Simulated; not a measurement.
Values are calculated unless marked as measured or tabulated.
Neutral arsenic, configuration [Ar] 3d10 4s2 4p2 5s1 (not the ground configuration).

Level of theory: scalar-relativistic Kohn-Sham, r2SCAN, spin-polarised, spherical densities, finite nucleus; open shells are filled with parallel spins first; meta-GGA in the generalised Kohn-Sham scheme; Fermi nuclear charge, rms radius 4.0968 fm (a radial shooting solver on a logarithmic mesh with Libxc functionals).

Energy parts (eV):
total: -61524.863
kinetic: 62711.480
electron-nucleus: -148149.240
Hartree: 26193.758
exchange-correlation: -2280.861

Orbitals (lengths in bohr, moments of r in powers of bohr; r(90%) holds 90 % of the orbital's charge):
| orbital | occ. | eigenvalue (eV) | <r> | r(90%) | <r^4> |
|---|---|---|---|---|---|
| 1s up | 1 | -11756.67 | 0.04551 | 0.0813 | 0.00002004 |
| 1s down | 1 | -11756.52 | 0.04550 | 0.0813 | 0.00002004 |
| 2s up | 1 | -1504.389 | 0.2025 | 0.313 | 0.004062 |
| 2s down | 1 | -1504.376 | 0.2025 | 0.313 | 0.004062 |
| 2p up | 3 | -1317.720 | 0.1772 | 0.289 | 0.002977 |
| 2p down | 3 | -1317.622 | 0.1772 | 0.289 | 0.002977 |
| 3s up | 1 | -200.6546 | 0.5971 | 0.891 | 0.2708 |
| 3s down | 1 | -200.5348 | 0.5973 | 0.891 | 0.2704 |
| 3p up | 3 | -142.1728 | 0.6166 | 0.945 | 0.3439 |
| 3p down | 3 | -142.0304 | 0.6164 | 0.944 | 0.3417 |
| 3d up | 5 | -46.4927 | 0.6786 | 1.14 | 0.8053 |
| 3d down | 5 | -46.2473 | 0.6743 | 1.13 | 0.7614 |
| 4s up | 1 | -20.1169 | 1.894 | 2.82 | 27.08 |
| 4s down | 1 | -17.5918 | 1.881 | 2.81 | 26.77 |
| 4p up | 2 | -9.7566 | 2.334 | 3.56 | 71.08 |
| 4p down | 0 | -6.9891 | 2.273 | 3.45 | 60.32 |
| 4d up | 0 | -0.2961 | 7.448 | 11.9 | 9069 |
| 5s up | 1 | -2.1113 | 6.144 | 8.99 | 2771 |
| 5p up | 0 | -0.8219 | 8.022 | 11.7 | 8221 |

The highest occupied level is 5s up at -2.111 eV. The configuration is held as typed, so some empty levels lie below it. Summed over all electrons, <r^2> = 73.10 bohr^2, which gives a Langevin (diamagnetic) susceptibility term of -57.9 x 10^-6 cm^3/mol. The spin density at the nucleus is 1.178 e/bohr^3 (1s -0.234, 2s 0.166, 3s 0.299, 4s -1.008, 5s 1.956).

The run behind this needed 0.18 s (wall time) on one thread (processor not recorded).
